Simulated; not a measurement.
Ac III, 87 electrons, occupied as [Rn] 6d1 (not the ground configuration).

Method: scalar-relativistic Kohn-Sham, r2SCAN, spin-polarised, spherical densities, finite nucleus; open shells are filled with parallel spins first (spin-orbit coupling, left out, can overturn this in heavy ions); meta-GGA in the generalised Kohn-Sham scheme; Fermi nuclear charge, rms radius 5.6697 fm; computed with a radial shooting solver on a logarithmic mesh with Libxc functionals.

Energy parts (eV):
| part | energy |
|---|---|
| total | -699167.14 |
| kinetic | 810795.23 |
| electron-nucleus | -1758914.93 |
| Hartree | 261059.18 |
| exchange-correlation | -12106.62 |

Orbitals (lengths in bohr, moments of r in powers of bohr; <r^-3> diverges for s and p1/2; r(max) is where P^2 peaks):
1s up: occ. 1; eigenvalue (eV) -107126.3; r(max) 0.008616; <r> 0.01433
1s down: occ. 1; eigenvalue (eV) -107126.3; r(max) 0.008616; <r> 0.01433
2s up: occ. 1; eigenvalue (eV) -19822.33; r(max) 0.05078; <r> 0.06020
2s down: occ. 1; eigenvalue (eV) -19822.31; r(max) 0.05078; <r> 0.06020
2p up: occ. 3; eigenvalue (eV) -16653.60; r(max) 0.04302; <r> 0.05562; <r^-3> 41320
2p down: occ. 3; eigenvalue (eV) -16653.58; r(max) 0.04302; <r> 0.05562; <r^-3> 41320
3s up: occ. 1; eigenvalue (eV) -4966.681; r(max) 0.1434; <r> 0.1552
3s down: occ. 1; eigenvalue (eV) -4966.679; r(max) 0.1434; <r> 0.1552
3p up: occ. 3; eigenvalue (eV) -4075.825; r(max) 0.1454; <r> 0.1587; <r^-3> 9917
3p down: occ. 3; eigenvalue (eV) -4075.821; r(max) 0.1454; <r> 0.1587; <r^-3> 9917
3d up: occ. 5; eigenvalue (eV) -3259.495; r(max) 0.1188; <r> 0.1443; <r^-3> 1131
3d down: occ. 5; eigenvalue (eV) -3259.482; r(max) 0.1188; <r> 0.1443; <r^-3> 1131
4s up: occ. 1; eigenvalue (eV) -1251.871; r(max) 0.3203; <r> 0.3376
4s down: occ. 1; eigenvalue (eV) -1251.859; r(max) 0.3203; <r> 0.3376
4p up: occ. 3; eigenvalue (eV) -959.3600; r(max) 0.3406; <r> 0.3621; <r^-3> 2555
4p down: occ. 3; eigenvalue (eV) -959.3517; r(max) 0.3406; <r> 0.3621; <r^-3> 2555
4d up: occ. 5; eigenvalue (eV) -649.2910; r(max) 0.3444; <r> 0.3772; <r^-3> 263.8
4d down: occ. 5; eigenvalue (eV) -649.2792; r(max) 0.3444; <r> 0.3772; <r^-3> 263.8
4f up: occ. 7; eigenvalue (eV) -316.2815; r(max) 0.3027; <r> 0.3789; <r^-3> 57.58
4f down: occ. 7; eigenvalue (eV) -316.2661; r(max) 0.3027; <r> 0.3789; <r^-3> 57.58
5s up: occ. 1; eigenvalue (eV) -279.3416; r(max) 0.6751; <r> 0.7160
5s down: occ. 1; eigenvalue (eV) -279.2806; r(max) 0.6751; <r> 0.7161
5p up: occ. 3; eigenvalue (eV) -191.2152; r(max) 0.7485; <r> 0.8052; <r^-3> 566.5
5p down: occ. 3; eigenvalue (eV) -191.1608; r(max) 0.7485; <r> 0.8053; <r^-3> 566.3
5d up: occ. 5; eigenvalue (eV) -94.1870; r(max) 0.8557; <r> 0.9605; <r^-3> 46.53
5d down: occ. 5; eigenvalue (eV) -94.1535; r(max) 0.8558; <r> 0.9606; <r^-3> 46.50
6s up: occ. 1; eigenvalue (eV) -53.9462; r(max) 1.471; <r> 1.613
6s down: occ. 1; eigenvalue (eV) -53.8128; r(max) 1.468; <r> 1.605
6p up: occ. 3; eigenvalue (eV) -33.2354; r(max) 1.754; <r> 1.965; <r^-3> 88.26
6p down: occ. 3; eigenvalue (eV) -32.7475; r(max) 1.743; <r> 1.943; <r^-3> 91.28
6d up: occ. 1; eigenvalue (eV) -13.3774; r(max) 2.471; <r> 2.932; <r^-3> 4.303
6d down: occ. 0; eigenvalue (eV) -11.9743; r(max) 2.399; <r> 2.862; <r^-3> 4.793

The highest occupied level is 6d up at -13.377 eV. Summed over all electrons, <r^2> = 62.92 bohr^2, which gives a Langevin (diamagnetic) susceptibility term of -49.8 x 10^-6 cm^3/mol. The spin density at the nucleus is -13.22 e/bohr^3 (1s 0.06, 2s -0.55, 3s 0.00, 4s 0.64, 5s -0.41, 6s -12.98). The electron density at the nucleus is 5.308e+06 e/bohr^3 (large components only). Spin moment in Bohr magnetons: 1. The density falls to 0.001 e/bohr^3 at r = 4.15 bohr.

Timing: the run behind this took 0.28 s of wall time on one thread (processor not recorded).
